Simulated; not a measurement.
Results of a calculation; reference values are marked as such.
Problem. The mean radii <r> (bohr) of the occupied orbitals of an atom or ion are listed with their occupations. Code: a radial shooting solver on a logarithmic mesh with Libxc functionals. Model: Dirac Kohn-Sham, LDA (Slater exchange, Perdew-Wang correlation), spin-unpolarised, spherical densities, point nucleus.

| orbital | occ. | <r> |
|---|---|---|
| 1s1/2 | 2 | 0.009725 |
| 2s1/2 | 2 | 0.03998 |
| 2p1/2 | 2 | 0.03116 |
| 2p3/2 | 4 | 0.04462 |
| 3s1/2 | 2 | 0.1062 |
| 3p1/2 | 2 | 0.09852 |
| 3p3/2 | 4 | 0.1225 |
| 3d3/2 | 4 | 0.1044 |
| 3d5/2 | 6 | 0.1109 |
| 4s1/2 | 2 | 0.2283 |
| 4p1/2 | 2 | 0.2244 |
| 4p3/2 | 4 | 0.2684 |
| 4d3/2 | 4 | 0.2597 |
| 4d5/2 | 6 | 0.2713 |
| 4f5/2 | 6 | 0.2505 |
| 4f7/2 | 8 | 0.2559 |
| 5s1/2 | 2 | 0.4516 |
| 5p1/2 | 2 | 0.4602 |
| 5p3/2 | 4 | 0.5469 |
| 5d3/2 | 4 | 0.5785 |
| 5d5/2 | 6 | 0.6044 |
| 6s1/2 | 2 | 0.9257 |
| 6p1/2 | 2 | 0.9920 |
| 5f5/2 | 6 | 0.7036 |
| 5f7/2 | 8 | 0.7208 |
| 6p3/2 | 4 | 1.232 |
| 6d3/2 | 4 | 1.667 |
| 7s1/2 | 2 | 2.442 |
| 6d5/2 | 6 | 1.829 |

Name the element and its charge. Open shells, if any, fill j = l - 1/2 first.

Solution. Z = 112, copernicium, charge 0: Cn in [Rn] 5f14 6d10 7s2. The 1s radius gives Z: for a bare nucleus <r> = (2 gamma + 1)/(2Z) with gamma = sqrt(1 - (Z/c)^2), 0.009609 bohr for Z = 112, and screening makes it slightly larger (0.009725 here). The occupations add up to 112, and the charge is Z minus that.

Cost: the run behind this took 0.31 s (wall time) on one thread (processor not recorded).
